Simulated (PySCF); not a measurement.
Isomers of C8H10F4, from PBE0-D3(BJ)/def2-SVP geometry optimisation, gas phase in PySCF. One conformer each, no zero-point energy, no frequencies.

Question: Which is lower in electronic energy at this level?
A. `[F:1][C@@H:2]1[CH2:3][CH2:4][C@H:5]2[CH2:6][C@H:7]2[C@@H:8]1[C:9]([F:10])([F:11])[F:12]` with F1–C2–C3–C4 -55°, C2–C3–C4–C5 -51°, C3–C4–C5–C6 -51°, C4–C5–C6–C7 109°: A = 1521, B = 784.2, C = 633.4 MHz, dipole 3.18 D
B. `F[C@@H]1C[C@@H]2C[C@H]1C[C@@H]2C(F)(F)F`: A = 1909, B = 631.0, C = 611.1 MHz, dipole 1.64 D

Answer: B. That is `F[C@@H]1C[C@@H]2C[C@H]1C[C@@H]2C(F)(F)F`, 16.8 kcal/mol below the other.

```tsv
SMILES	mapped SMILES	E (Eh)	relative (kcal/mol)	relative (kJ/mol)	dipole (D)
F[C@@H]1C[C@@H]2C[C@H]1C[C@@H]2C(F)(F)F	[F:1][C@@H:2]1[CH2:3][C@@H:4]2[CH2:5][C@H:6]1[CH2:7][C@@H:8]2[C:9]([F:10])([F:11])[F:12]	-709.02130	0.0	0.0	1.64
F[C@@H]1CC[C@H]2C[C@H]2[C@@H]1C(F)(F)F	[F:1][C@@H:2]1[CH2:3][CH2:4][C@H:5]2[CH2:6][C@H:7]2[C@@H:8]1[C:9]([F:10])([F:11])[F:12]	-708.99456	16.8	70.2	3.18
```

As drawn, the higher has a three-membered ring, which the lower lacks.

Cost: of two timed runs behind this (PBE0-D3(BJ)/def2-SVP geometry optimisation; inputs of 22 atoms), the shorter needed 1.8 min of wall time and the longer 6.5 min, on 1 to 2 threads of Intel Xeon Platinum 8259CL or Intel Xeon Platinum 8488C. The hosts were shared with other jobs, which can slow a run.
